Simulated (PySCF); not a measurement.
## r2SCAN on Po (polonium, neutral)

Configuration: [Xe] 4f14 5d10 6s1 6p5, high-spin 3P determinant (an excited configuration). Computed with PySCF 2.14 in x2c-QZVPPall (16s10p9d6f1g, 142 functions), with the spin-free X2C one-electron Hamiltonian (Gaussian nucleus).

- Total energy: -22197.68 hartree
- One-electron energy: -30313.05 hartree
- Hartree (Coulomb) energy: 8527.67 hartree
- Exchange-correlation energy: -412.30 hartree
- ⟨S²⟩: 2.0168
- ⟨L²⟩: 2.030
- Sum of ⟨r⟩: 51.27 bohr
- Sum of ⟨r²⟩: 77.79 bohr²
- Traceless quadrupole moment −½Σ⟨3z² − r²⟩ along its main axis: 3.35 e·bohr²
- Langevin diamagnetic susceptibility: -61.6 ×10⁻⁶ cm³/mol
- Time after the integrals: of the order of 16 core-seconds

```json
{"shell": "1s α", "electrons": "1", "mean orbital energy (hartree)": "-3416.54195", "spread (hartree)": "0", "rms radius, mean of both spins (bohr)": "0.0175"}
{"shell": "1s β", "electrons": "1", "mean orbital energy (hartree)": "-3416.53880", "spread (hartree)": "0", "rms radius, mean of both spins (bohr)": "0.0175"}
{"shell": "2s α", "electrons": "1", "mean orbital energy (hartree)": "-617.64297", "spread (hartree)": "0", "rms radius, mean of both spins (bohr)": "0.0706"}
{"shell": "2s β", "electrons": "1", "mean orbital energy (hartree)": "-617.64251", "spread (hartree)": "0", "rms radius, mean of both spins (bohr)": "0.0706"}
{"shell": "2p α", "electrons": "3", "mean orbital energy (hartree)": "-529.81838", "spread (hartree)": "0.00165", "rms radius, mean of both spins (bohr)": "0.0654"}
{"shell": "2p β", "electrons": "3", "mean orbital energy (hartree)": "-529.81732", "spread (hartree)": "0.00068", "rms radius, mean of both spins (bohr)": "0.0654"}
{"shell": "3s α", "electrons": "1", "mean orbital energy (hartree)": "-150.45092", "spread (hartree)": "0", "rms radius, mean of both spins (bohr)": "0.180"}
{"shell": "3s β", "electrons": "1", "mean orbital energy (hartree)": "-150.44974", "spread (hartree)": "0", "rms radius, mean of both spins (bohr)": "0.180"}
{"shell": "3p α", "electrons": "3", "mean orbital energy (hartree)": "-125.20191", "spread (hartree)": "0.00352", "rms radius, mean of both spins (bohr)": "0.183"}
{"shell": "3p β", "electrons": "3", "mean orbital energy (hartree)": "-125.20058", "spread (hartree)": "0.00279", "rms radius, mean of both spins (bohr)": "0.183"}
{"shell": "3d α", "electrons": "5", "mean orbital energy (hartree)": "-98.82371", "spread (hartree)": "0.00314", "rms radius, mean of both spins (bohr)": "0.168"}
{"shell": "3d β", "electrons": "5", "mean orbital energy (hartree)": "-98.82251", "spread (hartree)": "0.00245", "rms radius, mean of both spins (bohr)": "0.168"}
{"shell": "4s α", "electrons": "1", "mean orbital energy (hartree)": "-35.31527", "spread (hartree)": "0", "rms radius, mean of both spins (bohr)": "0.393"}
{"shell": "4s β", "electrons": "1", "mean orbital energy (hartree)": "-35.31226", "spread (hartree)": "0", "rms radius, mean of both spins (bohr)": "0.393"}
{"shell": "4p α", "electrons": "3", "mean orbital energy (hartree)": "-26.95434", "spread (hartree)": "0.00709", "rms radius, mean of both spins (bohr)": "0.420"}
{"shell": "4p β", "electrons": "3", "mean orbital energy (hartree)": "-26.95113", "spread (hartree)": "0.00578", "rms radius, mean of both spins (bohr)": "0.420"}
{"shell": "4d α", "electrons": "5", "mean orbital energy (hartree)": "-17.10256", "spread (hartree)": "0.00711", "rms radius, mean of both spins (bohr)": "0.445"}
{"shell": "4d β", "electrons": "5", "mean orbital energy (hartree)": "-17.09885", "spread (hartree)": "0.00566", "rms radius, mean of both spins (bohr)": "0.445"}
{"shell": "4f α", "electrons": "7", "mean orbital energy (hartree)": "-6.48546", "spread (hartree)": "0.00775", "rms radius, mean of both spins (bohr)": "0.469"}
{"shell": "4f β", "electrons": "7", "mean orbital energy (hartree)": "-6.48148", "spread (hartree)": "0.00603", "rms radius, mean of both spins (bohr)": "0.469"}
{"shell": "5s α", "electrons": "1", "mean orbital energy (hartree)": "-6.46888", "spread (hartree)": "0", "rms radius, mean of both spins (bohr)": "0.860"}
{"shell": "5s β", "electrons": "1", "mean orbital energy (hartree)": "-6.46222", "spread (hartree)": "0", "rms radius, mean of both spins (bohr)": "0.860"}
{"shell": "5p α", "electrons": "3", "mean orbital energy (hartree)": "-4.07614", "spread (hartree)": "0.01577", "rms radius, mean of both spins (bohr)": "0.976"}
{"shell": "5p β", "electrons": "3", "mean orbital energy (hartree)": "-4.07030", "spread (hartree)": "0.01273", "rms radius, mean of both spins (bohr)": "0.976"}
{"shell": "5d α", "electrons": "5", "mean orbital energy (hartree)": "-1.31229", "spread (hartree)": "0.02095", "rms radius, mean of both spins (bohr)": "1.26"}
{"shell": "5d β", "electrons": "5", "mean orbital energy (hartree)": "-1.29338", "spread (hartree)": "0.01270", "rms radius, mean of both spins (bohr)": "1.26"}
{"shell": "6s α", "electrons": "1", "mean orbital energy (hartree)": "-0.70686", "spread (hartree)": "0", "rms radius, mean of both spins (bohr)": "2.18"}
{"shell": "6p α", "electrons": "3", "mean orbital energy (hartree)": "-0.26592", "spread (hartree)": "0.04288", "rms radius, mean of both spins (bohr)": "2.93"}
{"shell": "6p β", "electrons": "2", "mean orbital energy (hartree)": "-0.21095", "spread (hartree)": "0", "rms radius, mean of both spins (bohr)": "2.93"}
```

Spin-orbit coupling, absent here, splits the open shell strongly.

Densities and radii are taken from the X2C orbitals without a picture-change correction, which distorts them close to the nucleus.
